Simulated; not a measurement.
Reactions of `N[CH2][GaH][OH]`.

Program: an electronic-structure code. Geometries: PBE0-D4/def2-TZVP. ΔE: electronic, gas phase. CCSD(T)/CBS is the MP2 limit (def2-TZVPP, def2-QZVPP) plus CCSD(T) − MP2 in def2-TZVPP, frozen cores. This one scheme is used for every species. Double bonds are as drawn, so ΔE can hold a change between cis and trans. def2 core potentials past Kr. For Ga, Ge, In outer-core shells are correlated without core-valence functions, which leaves a few kJ/mol of doubt a bond. Scalar relativity is left out up to krypton. Each species was taken in one conformer, which may not be the lowest.

Task: Order these by ΔE at CCSD(T)/CBS, lowest first. (Best estimate.)
A. `N[CH2][GaH][OH]` + `BO` → `NCBO` + `[OH][GaH2]`
B. `N[CH2][GaH][OH]` + H₂S → `[OH][GaH][SH]` + CH₃NH₂
C. `N[CH2][GaH][OH]` + `CB[Si](F)(F)F` → `[OH][GaH][Si](F)(F)F` + `CBCN`
D. `N[CH2][GaH][OH]` + `COCF` → `CO[CH2][GaH][OH]` + `NCF`
E. `N[CH2][GaH][OH]` + `B/C=C(/O)OC` → `C[O][GaH][OH]` + `B/C=C(\O)CN`
F. `N[CH2][GaH][OH]` + `[NH2][InH2]` → `[OH][GaH][NH][InH2]` + CH₃NH₂
G. `N[CH2][GaH][OH]` + `[SH][GeH3]` → `[OH][GaH][GeH3]` + `NCS`

Result: B (-29.5 kcal/mol), E (-24.3 kcal/mol), F (-21.5 kcal/mol), C (-12.6 kcal/mol), A (-10.2 kcal/mol), D (-2.1 kcal/mol), G (+5.8 kcal/mol).

Largest T1 diagnostic: 0.016, for `[NH2][InH2]`.

Wall-clock times of runs on species here: PBE0-D4/def2-TZVP vibrational analysis (17 runs), 2.9 s to 5.5 min each. They ran on 2 to 4 threads of various AMD EPYC and Arm Neoverse processors (where recorded), plus one NVIDIA H100 GPU for one of the runs. Some shared hosts and GPUs; development build.
